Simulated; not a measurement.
Relaxation of GaCl3 (intended: SMILES [Cl][Ga]([Cl])[Cl]; every atom displaced at random, sigma 0.10 A; pre-relaxed with PBE0-D3(BJ)/def2-TZVP). Method: frozen-core MP2/def2-TZVP, restricted as run.

Input:
```yaml
crystal:
  periodic: [false, false, false]
  atoms:
    - { symbol: Ga, position_ang: [-0.000057, -0.000006, -0.000027] }
    - { symbol: Cl, position_ang: [-1.742762, -1.171913, -0.221388] }
    - { symbol: Cl, position_ang: [0.052902, 1.968347, -0.762971] }
    - { symbol: Cl, position_ang: [1.689916, -0.796428, 0.984386] }
basis:
  gaussian: { orbitals: def2-TZVP }
correlation:
  method: mp2
scf:
  omitted_lower_state_checks: [cluster_reference, increment]
magnetization:
  spin_polarized: false
relax:
  f_tol: 0.004
  max_steps: 150
  escape_saddle: false
```

Output:

```
[...]
these checks for a lower state are left out or cut short: cluster_reference, increment
integrals: 0.19 GiB planned
1069 factors; integrals over basis functions are off by at most 1.7e-4 eV
mean field: 0.80 GiB planned
mean field evaluation 1: about -89849.7082 eV, gradient 2.1e1 eV
mean field evaluation 2: about -89849.8351 eV, gradient 2.2e1 eV
mean field evaluation 4: about -89851.1894 eV, gradient 2.5e0 eV
mean field evaluation 8: about -89851.2129 eV, gradient 4.2e-2 eV
mean field -89851.21291661 eV, -3301.9711713460 hartree, gradient 1.4e-6 eV, S^2 0.000000; 0 other end points of the search recorded, 0 dependent functions left out
24 core orbitals not correlated
reference -89851.21291661 eV, -3301.9711713460 hartree; 17, 17 occupied and 118, 118 virtual orbitals, 1069 factors
densities: 0.62 GiB planned
second order -20.71361620 eV of doubles, -0.00000000 eV of singles
the calculation of the forces begins
mean field evaluation 16: about -89851.2129 eV, gradient 1.4e-6 eV
relax step   1: F+E_penalty+E_count = -89871.92653281 eV  Δ(F+E_penalty+E_count) = +0.000e0 eV  max|allowed force component| = 3.211e-2 eV/Å  Δτ_max = 0.0000 Å  (54 SCF iters, accepted)
these checks for a lower state are left out or cut short: starts, cluster_reference, orbital_swaps, neighbouring_geometries, increment
integrals: 0.19 GiB planned
1069 factors; integrals over basis functions are off by at most 1.7e-4 eV
mean field: 0.80 GiB planned
mean field -89851.21182263 eV, -3301.9711311428 hartree, gradient 8.3e-6 eV, S^2 0.000000; 0 other end points of the search recorded, 0 dependent functions left out
24 core orbitals not correlated
reference -89851.21182263 eV, -3301.9711311428 hartree; 17, 17 occupied and 118, 118 virtual orbitals, 1069 factors
densities: 0.62 GiB planned
second order -20.71480151 eV of doubles, -0.00000000 eV of singles
the calculation of the forces begins
relax step   2: F+E_penalty+E_count = -89871.92662414 eV  Δ(F+E_penalty+E_count) = -9.133e-5 eV  max|allowed force component| = 1.680e-4 eV/Å  Δτ_max = 0.0018 Å  (54 SCF iters, accepted)
these checks for a lower state are left out or cut short: cluster_reference, increment
integrals: 0.19 GiB planned
1069 factors; integrals over basis functions are off by at most 1.7e-4 eV
mean field: 0.80 GiB planned
mean field evaluation 32: about -89851.2118 eV, gradient 2.4e-2 eV
mean field -89851.21182263 eV, -3301.9711311428 hartree, gradient 8.3e-6 eV, S^2 0.000000; 1 other end points of the search recorded, 0 dependent functions left out
24 core orbitals not correlated
reference -89851.21182263 eV, -3301.9711311428 hartree; 17, 17 occupied and 118, 118 virtual orbitals, 1069 factors
densities: 0.62 GiB planned
second order -20.71480151 eV of doubles, -0.00000000 eV of singles
the calculation of the forces begins
Total energy: -89871.92662414 eV, -3302.7323860573 hartree
Atom 0 at    -0.000010     0.000001    -0.000006 Å, force     0.000168    -0.000010     0.000078 eV/Å
Atom 1 at    -1.741286    -1.170880    -0.221219 Å, force     0.000015     0.000029    -0.000008 eV/Å
Atom 2 at     0.052769     1.966714    -0.762375 Å, force    -0.000027    -0.000083     0.000020 eV/Å
Atom 3 at     1.688526    -0.795835     0.983599 Å, force    -0.000156     0.000064    -0.000090 eV/Å
Dipole moment:    -0.000019     0.000002    -0.000010 e Å
Checks for a lower state left out: cluster_reference, increment
```

Vibrations at the relaxed geometry, end of the output:

```
24 core orbitals not correlated
reference -89851.21146340 eV, -3301.9711179415 hartree; 17, 17 occupied and 118, 118 virtual orbitals, 1069 factors
densities: 0.62 GiB planned
second order -20.71514491 eV of doubles, -0.00000000 eV of singles
the calculation of the forces begins
Total energy: -89871.92662979 eV, -3302.7323862650 hartree
Atom 0 at    -0.000010     0.000001    -0.000006 Å, force     0.000170    -0.000023     0.000076 eV/Å
Atom 1 at    -1.741286    -1.170880    -0.221219 Å, force     0.000022     0.000035    -0.000005 eV/Å
Atom 2 at     0.052769     1.966714    -0.762375 Å, force    -0.000028    -0.000079     0.000021 eV/Å
Atom 3 at     1.688526    -0.795835     0.983599 Å, force    -0.000165     0.000068    -0.000092 eV/Å
Dipole moment:    -0.000020     0.000002    -0.000009 e Å
Vibrations: 126.52 126.53 143.20 389.61 481.58 481.59 cm⁻¹, zero-point energy 0.108427 eV
Checks for a lower state left out: cluster_reference, increment
```

Outcome: the intended bonds are there; minimum. Bonds are judged by distance (1.2 times the sum of covalent radii, 1.32 for bridging hydrogen, 1.5 where pieces are held stiffly; atoms across a flat four-ring of two O, N, S or halogen bridges, and doubly bridged s-block atoms, are not joined).
